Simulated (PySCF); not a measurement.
Someone meant to run CASSCF(4,3)/STO-3G (PySCF) on C$_{2}$H$_{5}$F$_{3}$OSi, singlet, geometry from GFN2-xTB.

Input for PySCF:
```python
from pyscf import gto, scf, mcscf
import numpy

mol = gto.M(
    atom='''
Si   -0.287693   -1.171250   -0.175212
O    -1.702555   -0.530963   -0.568045
C    -2.572496    0.401954    0.024551
C     0.991609    0.279104    0.131043
F     1.128788    1.087247   -0.940737
F     0.604165    1.088116    1.147836
F     2.235233   -0.133148    0.445751
H     0.085999   -1.838192   -1.404261
H    -0.246619   -1.909268    1.084375
H    -3.305508    0.689886   -0.728865
H    -3.083864   -0.049751    0.875829
H    -2.030206    1.286232    0.361035
''',
    basis='sto-3g',
    charge=0,
    spin=0,
    verbose=4,
)

mf = scf.RHF(mol)
mf.kernel()
mc = mcscf.CASSCF(mf, 4, 3)
mc.fix_spin_(ss=0.0)
mc.kernel()
occ = numpy.linalg.eigvalsh(mc.fcisolver.make_rdm1(mc.ci, mc.ncas, mc.nelecas))[::-1]
ss = mc.fcisolver.spin_square(mc.ci, mc.ncas, mc.nelecas)[0]
print('natural occupations', occ.round(4), ' <S^2>', round(ss, 4))
```

The log (banner, timings and long lists left out):

```
******** <class 'pyscf.scf.hf.RHF'> ********
method = RHF
initial guess = minao
damping factor = 0
level_shift factor = 0
DIIS = <class 'pyscf.scf.diis.CDIIS'>
diis_start_cycle = 1
diis_space = 8
diis_damp = 0
SCF conv_tol = 1e-09
SCF conv_tol_grad = None
SCF max_cycles = 50
direct_scf = True
direct_scf_tol = 1e-13
Set gradient conv threshold to 3.16228e-05
Initial guess from minao.
init E= -731.979450861469
  HOMO = -0.336095596122362  LUMO = 0.197453574423669  gap/eV = 14.51861
cycle= 1 E= -731.051299752382  delta_E= 0.928  |g|= 0.818  |ddm|= 4.15
  HOMO = -0.238543528582716  LUMO = 0.346089552004751  gap/eV = 15.90868
cycle= 2 E= -731.273226437568  delta_E= -0.222  |g|= 0.273  |ddm|= 1.41
  HOMO = -0.299402801008327  LUMO = 0.435448323271109  gap/eV = 19.99632
cycle= 3 E= -731.297990358947  delta_E= -0.0248  |g|= 0.0525  |ddm|= 0.408
  HOMO = -0.303248879897774  LUMO = 0.444206875847624  gap/eV = 20.33931
cycle= 4 E= -731.299931315899  delta_E= -0.00194  |g|= 0.00825  |ddm|= 0.149
  HOMO = -0.305838260928418  LUMO = 0.441469893989983  gap/eV = 20.33529
cycle= 5 E= -731.299977637585  delta_E= -4.63e-05  |g|= 0.00209  |ddm|= 0.022
  HOMO = -0.305266342391585  LUMO = 0.441866071330497  gap/eV = 20.33051
cycle= 6 E= -731.299980314764  delta_E= -2.68e-06  |g|= 0.000369  |ddm|= 0.00512
  HOMO = -0.305342041851801  LUMO = 0.441920691053116  gap/eV = 20.33405
cycle= 7 E= -731.299980400475  delta_E= -8.57e-08  |g|= 9.76e-05  |ddm|= 0.000887
  HOMO = -0.30534166637742  LUMO = 0.441913287032679  gap/eV = 20.33384
cycle= 8 E= -731.299980407755  delta_E= -7.28e-09  |g|= 2.57e-05  |ddm|= 0.000275
  HOMO = -0.305339594979014  LUMO = 0.441912845610555  gap/eV = 20.33377
cycle= 9 E= -731.29998040826  delta_E= -5.05e-10  |g|= 4.82e-06  |ddm|= 7.94e-05
  HOMO = -0.305339706815789  LUMO = 0.441913324272933  gap/eV = 20.33379
Extra cycle  E= -731.299980408275  delta_E= -1.46e-11  |g|= 2.02e-06  |ddm|= 1.03e-05
converged SCF energy = -731.299980408275
Traceback (most recent call last):
  File "input.py", line 29, in <module>
  File "site-packages/pyscf/mcscf/mc1step.py", line 870, in kernel
  File "site-packages/pyscf/mcscf/casci.py", line 875, in check_sanity
  File "site-packages/pyscf/mcscf/casci.py", line 825, in ncore
AssertionError
```

Problem. Find the mistake and give the fix.

Solution. The numbers of orbitals and electrons are swapped; PySCF takes orbitals first. The run stops with an error: `AssertionError`. Mend: CASSCF(mf, 3, 4).
```diff
 mf.kernel()
-mc = mcscf.CASSCF(mf, 4, 3)
+mc = mcscf.CASSCF(mf, 3, 4)
 mc.fix_spin_(ss=0.0)
```
The mended run converges to -731.31206 Eh.
